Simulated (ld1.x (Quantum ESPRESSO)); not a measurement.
## Cutoff test, Np (Z = 93), PAW

ld1.x (Quantum ESPRESSO) 7.5 input, shortened:

```
&input
   title='Np', zed=93., rel=1, dft='BLYP', iswitch=3,
   config='[Rn] 5f4 6d1 7s2 7p0'
 /
 &inputp
   pseudotype=3, lpaw=.true., tm=.true., lloc=-1, rcloc=3.30,
   nlcc=.false.,
   which_augfun='BESSEL', rmatch_augfun=1.40
 /
8
6S  1  0   2.00   0.00  1.95  2.70  0.0
7S  2  0   2.00   0.00  1.95  2.70  0.0
6P  2  1   6.00   0.00  2.50  3.40  0.0
7P  3  1   0.00   0.00  2.50  3.40  0.0
6D  3  2   1.00   0.00  3.50  4.30  0.0
6D  3  2   0.00   3.95  3.50  4.30  0.0
5F  4  3   4.00   0.00  1.55  1.65  0.0
5F  4  3   0.00   4.80  1.55  1.65  0.0
 &test
   configts(1)='5f4 6s2 6p6 6d1 7s2 7p0'
 /
```

The pseudo-atom Hamiltonian at the reference potential is diagonalised in spherical Bessel functions j_l(qr) that vanish at 20 bohr, with q² up to the cutoff. All-electron valence levels (Ry): 6s -3.6574, 7s -0.3068, 6p -1.7470, 7p -0.0760, 6d -0.1549, 5f -0.2961.

Question: How do the lowest levels (Ry) of each channel move with the cutoff, and are there ghosts?

Answer:

| cutoff (Ry) | s #1 | s #2 | p #1 | p #2 | p #3 | d #1 | d #2 | f #1 | Σ f·Δε (mRy) |
| --- | --- | --- | --- | --- | --- | --- | --- | --- | --- |
| 8 | -3.6567 | -0.2810 | -1.7467 | -0.0581 | 0.0532 | -0.1549 | 0.0450 | 0.0885 | 1593.3 |
| 12 | -3.6571 | -0.3048 | -1.7469 | -0.0752 | 0.0453 | -0.1549 | 0.0447 | 0.0885 | 1543.6 |
| 15 | -3.6573 | -0.3065 | -1.7469 | -0.0755 | 0.0452 | -0.1549 | 0.0447 | 0.0884 | 1539.4 |
| 21 | -3.6574 | -0.3067 | -1.7470 | -0.0758 | 0.0451 | -0.1549 | 0.0447 | 0.0883 | 1538.4 |
| 30 | -3.6574 | -0.3068 | -1.7470 | -0.0759 | 0.0451 | -0.1549 | 0.0447 | -0.0910 | 820.7 |
| 40 | -3.6574 | -0.3068 | -1.7470 | -0.0759 | 0.0451 | -0.1549 | 0.0447 | -0.2676 | 114.2 |
| 45 | -3.6574 | -0.3068 | -1.7470 | -0.0759 | 0.0451 | -0.1549 | 0.0447 | -0.2907 | 21.9 |
| 55 | -3.6574 | -0.3068 | -1.7470 | -0.0759 | 0.0451 | -0.1549 | 0.0447 | -0.2949 | 5.3 |
| 70 | -3.6574 | -0.3068 | -1.7470 | -0.0759 | 0.0451 | -0.1549 | 0.0447 | -0.2954 | 3.0 |
| 80 | -3.6574 | -0.3068 | -1.7470 | -0.0759 | 0.0451 | -0.1549 | 0.0447 | -0.2960 | 0.9 |
| 100 | -3.6574 | -0.3068 | -1.7470 | -0.0759 | 0.0451 | -0.1549 | 0.0447 | -0.2961 | 0.5 |
| 400 | -3.6574 | -0.3068 | -1.7470 | -0.0759 | 0.0451 | -0.1549 | 0.0447 | -0.2962 | 0.0 |

Result: no extra level below or beside the all-electron valence levels (s, p, d, f tested); 10 mRy is reached at 50 Ry and 1 mRy at 80 Ry.

Test run stopped at test 1 of 7 (negative rho).

Run time: the run behind this took 4.5 s of wall time on one thread (processor not recorded).
